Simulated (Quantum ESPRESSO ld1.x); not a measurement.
Values are calculated unless marked as measured or tabulated.
Pa70+, 21 electrons, occupied as [Ar] 3d3. Code: ld1.x of Quantum ESPRESSO 7.5. Model: scalar-relativistic Kohn-Sham, PBE, spin-unpolarised, spherical densities, point nucleus.

Normalised radial functions P(r) = r R(r), r in bohr:

```
   r/bohr * 1s, o 3d (the largest magnitude, 7.46, reaches the edge; | marks zero, & curves that meet)
 0.001257 o                        *
 0.001406 o                          *
 0.001585 o                            *
 0.001788 o                              *
 0.001999 o                                 *
 0.002254 o                                   *
 0.002522 o                                     *
 0.002843 o                                       *
 0.003206 o                                          *
 0.003585 o                                            *
 0.004043 o                                              *
 0.004558 o                                                *
 0.005098 o                                                  *
 0.005748 o                                                    *
 0.006481 o                                                     *
 0.007249 o                                                      *
 0.008173 o                                                      *
 0.009216 o                                                      *
  0.01031 o                                                     *
  0.01162 o                                                   *
   0.0131 |o                                                *
  0.01466 |o                                             *
  0.01653 |o                                          *
  0.01863 | o                                     *
  0.02084 | o                                *
   0.0235 |  o                          *
  0.02628 |  o                      *
  0.02963 |   o                *
  0.03341 |    o          *
  0.03737 |      o    *
  0.04214 |       o*
  0.04751 |     *   o
  0.05314 |   *       o
  0.05991 | *           o
  0.06755 |*              o
  0.07556 |*                o
  0.08519 *                   o
  0.09605 *                    o
   0.1074 *                    o
   0.1211 *                    o
   0.1366 *                   o
   0.1528 *                 o
   0.1722 *              o
   0.1942 *           o
   0.2172 *         o
   0.2449 *      o
   0.2739 *   o
   0.3089 *  o
   0.3482 *o
   0.3895 *o
   0.4392 &
   0.4952 &
   0.5539 &
   0.6245 &
   0.7041 &
   0.7875 &
   0.8879 &
```

1s: eigenvalue -118622 eV, 0 radial nodes, <r> = 0.0139 bohr, 90 % of the charge inside 0.0256 bohr. 3d: eigenvalue -8400.8 eV, 0 radial nodes, <r> = 0.130 bohr, 90 % of the charge inside 0.198 bohr.

Time and hardware: the run behind this took 0.63 s of wall time on one thread (processor not recorded).
